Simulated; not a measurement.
Reaction (ligand exchange at a Mg–O bond): `[SiH3][O][Mg][SH]` + CH₃OH → `C[O][Mg][SH]` + `O[SiH3]`

Gas-phase electronic energies from the program, PBE0-D4/def2-TZVP geometries. CCSD(T)/CBS adds triple-zeta CCSD(T) − MP2 to the extrapolated MP2 energy (def2 sets, frozen cores). This one scheme is used for every species. Functionals use def2-TZVPP. HSE06 is defined as in plane-wave codes. For Mg outer-core shells are correlated without core-valence functions, which leaves a few kJ/mol of doubt a bond. One conformer a species, not always the lowest.

```json
{"level": "revPBE-D4", "ΔE (kJ/mol)": "34.6", "difference from CCSD(T)/CBS": "-4.8"}
{"level": "BLYP-D4", "ΔE (kJ/mol)": "33.5", "difference from CCSD(T)/CBS": "-5.9"}
{"level": "r2SCAN0-D4", "ΔE (kJ/mol)": "36.9", "difference from CCSD(T)/CBS": "-2.5"}
{"level": "BHLYP-D4", "ΔE (kJ/mol)": "37.7", "difference from CCSD(T)/CBS": "-1.7"}
{"level": "ωB97X-V", "ΔE (kJ/mol)": "35.9", "difference from CCSD(T)/CBS": "-3.5"}
{"level": "PBE-QIDH", "ΔE (kJ/mol)": "37.5", "difference from CCSD(T)/CBS": "-1.9"}
{"level": "PBE", "ΔE (kJ/mol)": "32.9", "difference from CCSD(T)/CBS": "-6.5"}
{"level": "revPBE", "ΔE (kJ/mol)": "34.0", "difference from CCSD(T)/CBS": "-5.4"}
{"level": "HSE06", "ΔE (kJ/mol)": "35.3", "difference from CCSD(T)/CBS": "-4.1"}
{"level": "BHLYP", "ΔE (kJ/mol)": "36.3", "difference from CCSD(T)/CBS": "-3.1"}
{"level": "CAM-B3LYP", "ΔE (kJ/mol)": "33.9", "difference from CCSD(T)/CBS": "-5.5"}
{"level": "RPA@PBE/def2-TZVPP", "ΔE (kJ/mol)": "39.7", "difference from CCSD(T)/CBS": "0.3"}
{"level": "CCSD/def2-SVP", "ΔE (kJ/mol)": "37.1", "difference from CCSD(T)/CBS": "-2.3"}
{"level": "MP2/def2-TZVPP", "ΔE (kJ/mol)": "37.5", "difference from CCSD(T)/CBS": "-1.9"}
{"level": "SCS-MP2/def2-TZVPP", "ΔE (kJ/mol)": "38.4", "difference from CCSD(T)/CBS": "-1.0"}
{"level": "CCSD(T)/def2-TZVPP", "ΔE (kJ/mol)": "39.0", "difference from CCSD(T)/CBS": "-0.4"}
{"level": "CCSD(T)/CBS", "ΔE (kJ/mol)": "39.4", "difference from CCSD(T)/CBS": "0"}
```

Largest T1 diagnostic among the species: 0.011.

Leaving LDA and LC-ωPBE aside and taking each functional with its dispersion term where it has one, the values, not all of them listed here, spread over 5.0 kJ/mol, from PBE-D4 to B97M-V. LDA lies −3.5 kJ/mol from PBE without D4. From BLYP to BHLYP (50 % exact exchange), in def2-TZVPP and without D4, ΔE moves by +3.9 kJ/mol.

CCSD(T)/CBS has its own doubt, a few kJ/mol and more with outer-core shells, so smaller differences from it don't rank the levels.

Wall-clock times of runs on species here (6 to 8 atoms): revPBE-D4/def2-TZVPP single point (4 runs), 0.8 to 2.6 s each; CCSD(T)/def2-SVP single point (4 runs), 0.4 to 3.9 s each; PBE-D4/def2-TZVPP single point (4 runs), 1.1 to 3 s each; wB97X-V/def2-TZVPP single point (4 runs), 3 to 11 s each; PBE0-D4/def2-TZVP relaxation (4 runs), 6 to 22 s each; PBE0-D4/def2-TZVP vibrational analysis (4 runs), 22 s to 2 min each. They ran on 2 threads (processor not recorded). The program was a development build.
